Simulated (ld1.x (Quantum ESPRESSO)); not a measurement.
## Logarithmic derivatives: cobalt, PAW

cobalt (Co), PAW, made with ld1.x (Quantum ESPRESSO) 7.5 (PBEsol, fully relativistic). Core [Ne] 3s2, reference 3p6 3d7 4s2 4p0. Waves: 4s (bound): rcut 2.10, rcutus 2.65 bohr; 4s channel at 3.4 Ry: rcut 2.10, rcutus 2.65 bohr; 3p (bound): rcut 1.15, rcutus 1.35 bohr; 4p (bound, empty): rcut 1.15, rcutus 1.35 bohr; 3d (bound): rcut 1.10, rcutus 1.35 bohr; 3d channel at 4.3 Ry: rcut 1.10, rcutus 1.35 bohr. Local part: all-electron potential smoothed inside 1.00 bohr (lloc = -1). Core correction: Bessel-smoothed model core inside 1.30 bohr. Augmentation charge: BESSEL, radius 1.20 bohr.

Open shells are filled in proportion to 2j + 1 (rel_dist='average').

The phase is arctan(r·u′/u) with u = r·R(r), unwrapped; energies in Ry, scanned from -7 to 5 Ry. A pole is an energy at which the radial function vanishes at the test radius. The pseudo phase is shifted by a multiple of π to meet the all-electron one at the reference energy, and phase errors are pseudo minus all-electron; the curves can meet again beyond the range given. Levels narrower than the energy grid can be missing from the lists of poles.

```
channel  radius (bohr)  reference energy (Ry)  poles, all-electron  poles, pseudo  unbroken range about the reference energy with phases within 0.05 rad  phase error 1 Ry above the reference energy (rad)
      s           2.89                  -0.40                 0.73           0.74                                                        the whole range                                             +0.002
   d3/2           2.89                  -0.61          -0.55, 3.20    -0.55, 3.20                                                        the whole range                                             -0.001
   d5/2           2.89                  -0.60          -0.54, 3.21    -0.54, 3.21                                                        the whole range                                             -0.001
```

The ghost test of this file was not conclusive.

Phases in the d5/2 channel:

```csv
E (Ry),all-electron,pseudo
-7.00,1.441,1.441
-6.74,1.439,1.439
-6.48,1.437,1.437
-6.22,1.434,1.434
-5.96,1.431,1.431
-5.70,1.428,1.428
-5.44,1.425,1.425
-5.18,1.421,1.421
-4.92,1.417,1.417
-4.66,1.413,1.413
-4.40,1.409,1.409
-4.14,1.404,1.404
-3.88,1.399,1.399
-3.62,1.393,1.393
-3.36,1.386,1.386
-3.10,1.379,1.379
-2.84,1.371,1.371
-2.58,1.361,1.361
-2.32,1.350,1.350
-2.06,1.337,1.337
-1.80,1.321,1.321
-1.54,1.300,1.300
-1.28,1.270,1.270
-1.02,1.217,1.217
-0.76,1.017,1.016
-0.50,-1.655,-1.655
-0.24,-1.845,-1.846
0.02,-1.931,-1.931
0.28,-2.023,-2.024
0.54,-2.159,-2.161
0.80,-2.398,-2.401
1.06,-2.871,-2.879
1.32,-3.580,-3.588
1.58,-4.083,-4.087
1.84,-4.336,-4.338
2.10,-4.474,-4.475
2.36,-4.560,-4.561
2.62,-4.620,-4.621
2.88,-4.666,-4.666
3.14,-4.703,-4.703
3.40,-4.736,-4.736
3.66,-4.766,-4.766
3.92,-4.796,-4.796
4.18,-4.829,-4.829
4.44,-4.866,-4.866
4.70,-4.913,-4.913
4.96,-4.976,-4.977
```

The run behind this took 1.8 s of wall time on one thread (processor not recorded).
